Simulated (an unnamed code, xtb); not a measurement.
# Two structures of CH7InMgSi

Structure X is a singlet given by its coordinates and structure Y is a singlet given by its coordinates. Both are isolated molecules in the gas phase, relaxed with PBE-D3(BJ)/def2-SVP.

X (Å):

```xyz
11

C    -0.1398    1.5112    0.1788
In    2.3493   -1.3880    1.0601
Mg   -0.5702   -2.3796    1.7164
Si   -0.1610   -0.3670   -0.1774
H    -0.7054    1.7363    1.1053
H     0.8967    1.8802    0.3154
H    -0.6026    2.0758   -0.6550
H     0.5144   -0.6033   -1.5182
H    -1.6130   -0.7300   -0.4852
H    -2.0672   -2.9119    2.3683
H     1.2304   -2.8625    1.9999
```

Close contacts (Å): C1–Si4 1.91, In2–Mg3 3.15, In2–Si4 2.98, Mg3–Si4 2.79, C1–H5 1.11, C1–H6 1.11, C1–H7 1.11, In2–H11 2.08, Mg3–H10 1.72, Mg3–H11 1.89, Si4–H8 1.52, Si4–H9 1.53.

Y (Å):

```
atom    x (Å)    y (Å)    z (Å)
   C   0.4581   1.2097   0.6158
  In  -1.7116  -0.0869   1.7319
  Mg  -0.9080   0.7887  -1.1314
  Si   1.4638  -0.3487   0.8255
   H  -2.0672  -0.4372  -0.2928
   H   2.7054  -0.3147   1.6810
   H  -0.8053   1.3691  -2.7452
   H   0.5597  -1.4045   1.4758
   H   1.8168  -0.9161  -0.5282
   H   0.9835   1.9033  -0.0853
   H   0.3772   1.7828   1.5628
```

Close contacts (Å): C1–In2 2.76, C1–Mg3 2.26, C1–Si4 1.87, In2–Mg3 3.10, C1–H10 1.12, C1–H11 1.11, In2–H5 2.09, Mg3–H5 1.88, Mg3–H7 1.72, Mg3–H10 2.43, Si4–H6 1.51, Si4–H8 1.53, Si4–H9 1.51.

Problem. Which of the two would you expect CCSD(T)/def2-SVP + ΔMP2/def2-TZVPP electronic energies to favour?

Solution. Structure X; the calculation gives E(Y) − E(X) = +2.6 kcal/mol.

How the difference moves with the method:

```
                             level             geometry  E(Y) − E(X) (kcal/mol)  departure from the last row (kcal/mol)  job, with rough time for the two
               PBE-D3(BJ)/def2-SVP  PBE-D3(BJ)/def2-SVP                      +7.2                                    +4.5             optimisation, 2.4 min
                       HF/def2-SVP  PBE-D3(BJ)/def2-SVP                      +4.9                                    +2.3           part of the CCSD(T) run
                      MP2/def2-SVP  PBE-D3(BJ)/def2-SVP                      +2.9                                    +0.3           part of the CCSD(T) run
                  CCSD(T)/def2-SVP  PBE-D3(BJ)/def2-SVP                      +4.6                                    +2.0                      single point
CCSD(T)/def2-SVP + ΔMP2/def2-TZVPP  PBE-D3(BJ)/def2-SVP                      +2.6                                                        single point, 49 s
```

None of the levels shown reverses the order. The largest departure from CCSD(T)/def2-SVP + ΔMP2/def2-TZVPP is that of PBE-D3(BJ)/def2-SVP, 4.5 kcal/mol. Levels run at GFN2-xTB geometries aren't shown. The last row adds to CCSD(T) the change of the MP2 difference between the two basis sets, here −2.0 kcal/mol.

With harmonic frequencies from PBE-D3(BJ)/def2-SVP (ideal gas, rigid rotor, one conformer each, 298.15 K, 1 atm): on the last row, ΔE + ΔZPE = +0.9 kcal/mol. A mode under 50 cm⁻¹ makes harmonic enthalpies and free energies unreliable, so none is given.

The correlated steps freeze 11 core orbitals; the filled d shell of In is correlated; the last core shell of Mg is correlated, in a basis made for valence electrons. Atoms past krypton carry core potentials in the def2 sets and no spin–orbit term is included. Programs: unnamed code; the last row on 2 threads of Arm Neoverse V1 on a shared host.
